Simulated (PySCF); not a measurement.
PySCF input:

```python
from pyscf import gto, scf, dft

mol = gto.M(
    atom='''
    C    -2.22668425   -0.13517581   -0.01903695
    C    -0.74225317   -0.20239316    0.14181721
    C    -0.01911908   -1.02540948    0.96438830
    C     1.36205259   -0.77820648    0.82236165
    C     1.74568159    0.16972963   -0.04511369
    S     0.30454438    0.83879899   -0.76989646
    H    -2.61582906    0.85256276    0.23739355
    H    -2.70184060   -0.86471889    0.63675909
    H    -2.53158165   -0.35466550   -1.04455126
    H    -0.46242922   -1.75657614    1.62380616
    H     2.72090424    0.53134573   -0.32156334
    ''',
    basis='def2-tzvpd',
    charge=0,
    spin=1,
    verbose=4,
)

mf = dft.UKS(mol, xc='m062x').density_fit(auxbasis='def2-universal-jkfit')
mf.grids.level = 4
mf.conv_tol = 1e-9
mf.max_cycle = 100
mf.max_memory = 1500
mf.kernel()
if not mf.converged:
    mf = mf.newton()
    mf.kernel(mf.make_rdm1())
for _ in range(2):
    mo, _, stable, _ = mf.stability(return_status=True)
    if stable:
        break
    mf.kernel(mf.make_rdm1(mo, mf.mo_occ))
mf.analyze()
```

Task: What final total energy does it print?

Result: -591.61449 Eh (M06-2X/def2-TZVPD).

It need not be the lowest isomer of its formula.
